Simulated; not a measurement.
**Match the barriers**

Saddle point of C₆H₁₆BN, singlet (C₆H₁₆BN ([CH3][B]([CH3])[NH][C]([CH3])([CH3])[CH3]) → C₂H₈BN ([CH3][B]([CH3])[NH2]) + C₄H₈ (C=C(C)C); bonds formed: N2–H7; bonds broken: N2–C3, C6–H7), PBE0-D4/def2-TZVP structure:

B1  (0.661, 1.214, 0.926)
N2  (-0.421, 0.757, 0.140)
C3  (-0.799, -1.115, -0.869)
C4  (0.587, -1.524, -1.212)
C5  (-1.620, -0.534, -1.964)
C6  (-1.455, -1.651, 0.267)
H7  (-1.111, -0.417, 0.607)
C8  (1.718, 0.182, 1.514)
C9  (0.854, 2.747, 1.280)
H10  (-1.010, 1.498, -0.229)
H11  (1.174, -1.753, -0.326)
H12  (0.502, -2.446, -1.803)
H13  (1.102, -0.774, -1.810)
H14  (-1.057, 0.174, -2.572)
H15  (-2.521, -0.057, -1.578)
H16  (-1.938, -1.366, -2.605)
H17  (-2.536, -1.734, 0.237)
H18  (-0.925, -2.383, 0.866)
H19  (1.306, -0.810, 1.716)
H20  (2.539, 0.047, 0.797)
H21  (2.180, 0.547, 2.436)
H22  (0.728, 2.903, 2.359)
H23  (1.876, 3.075, 1.057)
H24  (0.162, 3.420, 0.765)
(Å)

Program: an electronic-structure code. Basis: def2-TZVPP, with def2-QZVPP for the basis limit. Cores are frozen in the correlated methods. B3LYP uses VWN-RPA correlation. Extrapolation: Hartree–Fock as exp(−7.88 √X), correlation as X^−2.97. Four methods, as single points on the PBE0-D4 structures, gave these electronic barriers from the start structure: 76.51, 80.89, 87.56, 96.58 kcal/mol.

Problem. The methods were, in alphabetical order, B3LYP-D4, HF, MP2, SPW92. Which gave which? (A judgement: the text doesn't fix the answer.)

Solution. The calculation gives: SPW92 76.51; B3LYP-D4 80.89; MP2 87.56; HF 96.58 kcal/mol. For comparison, CCSD(T) at an estimated basis limit (MP2 extrapolated from triple and quadruple zeta, plus CCSD(T) − MP2 in triple zeta) gives 87.35 kcal/mol.

The T1 diagnostic stays at or below 0.015.

Labels in which every atom is bracketed show which atoms are joined, not bond orders.

For scale, one of the runs: CCSD(T)/def2-TZVPP, 472 basis functions (an equivalent command: `dft run in.yaml --threads 6 --backend cuda`). Time: 33 s of wall clock on 6 CPU threads and a share of one NVIDIA H100; the host was shared. Peak host memory: 1 GiB.
